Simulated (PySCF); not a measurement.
## Finite-field polarisability of Ca (calcium, neutral)

[Ar] 4s2, closed-shell 1S. Computed with PySCF 2.14 in def2-QZVPPD (11s6p4d3f, 70 functions), with no relativity, point nucleus. Frozen: [Ne]. Energy changes in a uniform field (μhartree):

```json
{"axis": "x", "F (au)": "0.001", "HF": "-92.669", "MP2": "-71.924", "CCSD": "-81.467", "CCSD(T)": "-80.367"}
{"axis": "x", "F (au)": "0.002", "HF": "-370.850", "MP2": "-287.870", "CCSD": "-325.968", "CCSD(T)": "-321.565"}
```

(1) Derive α along x at CCSD(T) from the two fields.

(2) And the mean polarisability at each level?

## Answers

(1) With ΔE = −αF²/2 − γF⁴/24, α = −(16 ΔE(F) − ΔE(2F))/(6F²) = 160.7 bohr³.

(2) HF 185.3, MP2 143.8, CCSD 162.9, CCSD(T) 160.7 bohr³. Reference: 160.8 ± 4 bohr³ (recommended; Schwerdtfeger and Nagle, table of static dipole polarizabilities (2023 update)).
